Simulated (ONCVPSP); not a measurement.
Br (Z = 35): ONCV pseudisation with PBE, scalar-relativistic reference atom.

Br (Z = 35), optimised norm-conserving Vanderbilt (ONCV), made with ONCVPSP 4.0.1 (PBE, scalar-relativistic). Core [Ne] 3s2, reference 3p6 3d10 4s2 4p5. Waves: 4s: rc 1.05 bohr, ncon 5, nbas 8, qcut 5.5 1/bohr, 2 projectors, debl 0.8 Ha; 3p+4p: rc 1.15 bohr, ncon 4, nbas 7, qcut 12 1/bohr, 2 projectors; 3d: rc 0.80 bohr, ncon 3, nbas 8, qcut 22 1/bohr, 2 projectors, debl 3.2 Ha. Local part: polynomial inside 0.55 bohr (lpopt 5, dvloc0 1 Ha). Core correction: Teter function, parameters optimised by the program.

All-electron outer shells of the reference configuration (PBE, scalar-relativistic, ld1.x):

| shell | level (eV) | outermost node (bohr) | outermost maximum (bohr) |
| --- | --- | --- | --- |
| 2p | -1528.56 | – | 0.13 |
| 3s | -238.08 | 0.23 | 0.48 |
| 3p | -173.49 | 0.21 | 0.48 |
| 3d | -66.72 | – | 0.43 |
| 4s | -20.13 | 0.67 | 1.41 |
| 4p | -7.86 | 0.70 | 1.66 |

Problem. Does this generation succeed?

Solution. No. ONCVPSP 4.0.1 stopped with "optimize: ERROR ps0norm > uunorm, code will stop": the continuity conditions at rc already need more norm inside rc than the all-electron wave has, so norm conservation cannot be met. It happened in the s channel.

Time and hardware: the ONCVPSP run behind this lasted 0.27 s of wall time on one thread (processor not recorded).
